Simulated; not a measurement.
Harmonic frequencies (cm⁻¹) at PBE0-D4/def2-TZVP from the program: 88, 154, 197, 245, 282, 346, 412, 479, 716, 736, 915, 955, 1022, 1076, 1097, 1121, 1177, 1207, 1273, 1332, 1431, 1442, 1454, 1469, 1475, 1482, 1488, 1495, 1569, 2558, 3011, 3018, 3035, 3057, 3063, 3090, 3124, 3156, 3169.

Each molecule was computed in one conformer, which needn't be the lowest.

Task: Which molecule is it?
A. `CC(C)BN`
B. `BN(C)CC`
C. `CBN(C)C`
D. `BNC(C)C`

Result: C.

Wall-clock times of runs on species here: PBE0-D4/def2-TZVP vibrational analysis (4 runs), 2.1 to 17 min each. They ran on 2 to 4 threads of various Arm Neoverse and Intel Xeon processors (where recorded), plus one NVIDIA H100 GPU for one of the runs. Some shared hosts and GPUs; development build.
